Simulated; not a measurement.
The numbers below are computed, except where a source is named.
All-electron atom: neutral meitnerium in [Rn] 5f14 6d7 7s2 (a chosen configuration; the ground configuration is not known). Code: a radial shooting solver on a logarithmic mesh with Libxc functionals. Model: scalar-relativistic Kohn-Sham, BLYP, spin-polarised, spherical densities, finite nucleus; open shells are filled with parallel spins first (spin-orbit coupling, left out, can overturn this in heavy ions); Fermi nuclear charge, rms radius 6.02 fm (estimated from 0.836 A^(1/3) + 0.57 fm).

Radial electron density D(r) = 4 pi r^2 rho(r):

```
   r/bohr * D(r) (the largest magnitude, 226, reaches the edge; | marks zero)
0.0004619 |     *
 0.000542 |      *
 0.000631 |        *
0.0007405 |         *
 0.000862 |           *
 0.001012 |             *
 0.001187 |                *
 0.001382 |                  *
 0.001622 |                     *
 0.001888 |                        *
 0.002216 |                           *
   0.0026 |                              *
 0.003027 |                                 *
 0.003552 |                                    *
 0.004135 |                                      *
 0.004853 |                                        *
 0.005695 |                                        *
  0.00663 |                                        *
  0.00778 |                                      *
 0.009057 |                                     *
  0.01063 |                                   *
  0.01247 |                                  *
  0.01452 |                                  *
  0.01704 |                                     *
  0.01984 |                                         *
  0.02328 |                                               *
  0.02732 |                                                    *
   0.0318 |                                                      *
  0.03732 |                                                     *
  0.04345 |                                                *
  0.05099 |                                            *
  0.05983 |                                           *
  0.06965 |                                              *
  0.08174 |                                                   *
  0.09592 |                                                      *
   0.1117 |                                                  *
    0.131 |                                         *
   0.1526 |                                    *
    0.179 |                                     *
   0.2101 |                                         *
   0.2446 |                                        *
    0.287 |                               *
   0.3341 |                      *
   0.3921 |                *
   0.4601 |                *
   0.5357 |                *
   0.6286 |              *
   0.7318 |           *
   0.8588 |       *
    1.008 |     *
    1.173 |    *
    1.377 |  *
    1.603 | *
    1.881 | *
    2.207 |*
     2.57 |*
    3.016 *
    3.511 *
     4.12 *
    4.835 *
    5.628 *
    6.605 *
    7.689 *
    9.023 *
```

D(r) has 5 maxima, at r = 0.00569, 0.0326, 0.0944, 0.222, 0.515 bohr, and minima at 0.0129, 0.0579, 0.161, 0.428 bohr, inside which lie 1.78, 10.60, 30.31, 62.85 electrons.

The calculation behind this needed 0.38 s (wall time) on one thread (processor not recorded).
